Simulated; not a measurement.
The numbers below are computed, except where a source is named.
Numerical settings for the radium ion Ra36+, [Kr] 4d10 4f6. Code: a radial shooting solver on a logarithmic mesh with Libxc functionals. Model: non-relativistic Kohn-Sham, PBE, spin-polarised, spherical densities, point nucleus; open shells are filled with parallel spins first (spin-orbit coupling, left out, can overturn this in heavy ions); relativity is left out, which matters for an element this heavy. The defaults (mesh step 0.008 in ln r, mesh end at 40 bohr or more with all orbitals vanishing there, Anderson mixing 0.5 over 9 steps, residual threshold near 1e-9 with the energy settled to 1e-9 hartree or 1e-11 of itself, here a cap of 64 iterations) give E = -22394.982 hartree and 4f at -1513.9 eV in 14 iterations. Run on one thread of a shared host, so times are rough (Intel(R) Xeon(R) 6975P-C): 0.11 s of CPU time, 0.11 s wall, 14 iterations on 2476 mesh points. Changes against that run (0 stands for a change within the tolerance of the run):

| setting | iterations | converged | E (mhartree) | e(4f) (meV) | CPU (s) |
|---|---|---|---|---|---|
| mesh step in ln r 0.12 | 4 | no | diverged | - | 0.01 |
| mesh step in ln r 0.012 | 14 | yes | 0 | 0 | 0.08 |
| mesh step in ln r 0.03 | 14 | yes | +0.0105 | -0.00779 | 0.04 |
| mesh end (bohr) 12 | 14 | yes | 0 | 0 | 0.11 |
| mesh end (bohr) 1 | 14 | yes | +264 | +1.55e+03 | 0.1 |
| residual threshold 0.01 | 8 | yes | 0 | +17.5 | 0.08 |
| residual threshold 0.001 | 8 | yes | 0 | +17.5 | 0.09 |
| mixing 0.05 | 17 | yes | 0 | 0 | 0.15 |
| linear mixing, mixing 0.2 | 64 | no | 0 | -0.236 | 0.59 |
| linear mixing, mixing 0.8 | 15 | yes | 0 | 0 | 0.19 |
| mixing history 2 | 20 | yes | 0 | 0 | 0.23 |
| iteration cap 2 | 2 | no | +7.34e+04 | -7.18e+05 | 0.04 |

Settings that end as converged yet miss the energy by more than 1 mhartree: mesh end (bohr) 1 (+0.264 hartree). A mesh that ends early acts as a hard wall.
